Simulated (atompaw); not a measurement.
## Before and after: PAW (atompaw) potential for francium (Fr)

- Element: francium
- Generator: atompaw 4.2.0.5
- Type: PAW
- Functional: PBEsol
- Relativity: scalar-relativistic
- Frozen core: [Xe] 4f14 5d10 6s2
- Valence charge: 7
- Reference configuration: 6p6 6d0 7s0.75 7p0.25
- Partial waves: 7s (bound): rc 3.00 bohr; 7s channel at 0.2 Ry: rc 3.00 bohr; 6p (bound): rc 3.00 bohr; 7p (bound): rc 3.00 bohr; 6d (bound, empty): rc 3.00 bohr; 6d channel at 1.9 Ry: rc 3.00 bohr
- Local potential: bessel scheme, radius 2.65 bohr
- Core correction: smooth core density matched at 2.70 bohr
- Augmentation charge: sinc compensation charge, radius 2.95 bohr; PAW radius 3.00 bohr; waves and projectors: custom rrkj vanderbiltortho

Change: all radii scaled by about 0.86 (s 2.58, p 2.58, d 2.58 bohr); local potential bessel scheme, radius 2.28 bohr; augmentation sinc compensation charge, radius 2.54 bohr; PAW radius 2.58 bohr; waves and projectors: custom rrkj vanderbiltortho; core correction smooth core density matched at 2.32 bohr.

Cutoffs: the cutoffs (Ry, on a coarse ladder) from which the occupation-weighted sum of valence levels, in a spherical-Bessel basis at the reference potential, stays within 10 and 1 mRy of its value at 400 Ry; they do not see the model core or the augmentation charge, which bear on the density cutoff.

Q: What does the change do?

A: The potential gets harder (8 Ry and 12 Ry → 10 Ry and 15 Ry); both files keep a bound ghost (s). A smaller radius makes the pseudo-wave follow the all-electron one further in, where it bends more sharply, so more plane waves are needed.

```tsv
quantity	base	changed
cutoff, loose	8 Ry	10 Ry
cutoff, tight	12 Ry	15 Ry
loose cutoff by channel (10 mRy a level)	s 8 Ry, p 6 Ry	s 6 Ry, p 8 Ry
bound ghosts	s	s
lowest overlap eigenvalue by channel	s 0.09, p 0.33, d 0.75	s 0.25, p 0.56, d 0.73
```

 A true bound ghost makes a file unfit for plane-wave use even where its test errors are small: the radial tests pick states by their node count and pass the ghost by. The cutoffs see the waves, projectors and local potential, not the compensation charge or the core.

Of two timed runs behind this, the shorter took 11 s of wall time and the longer 12 s, on one thread (processor not recorded).
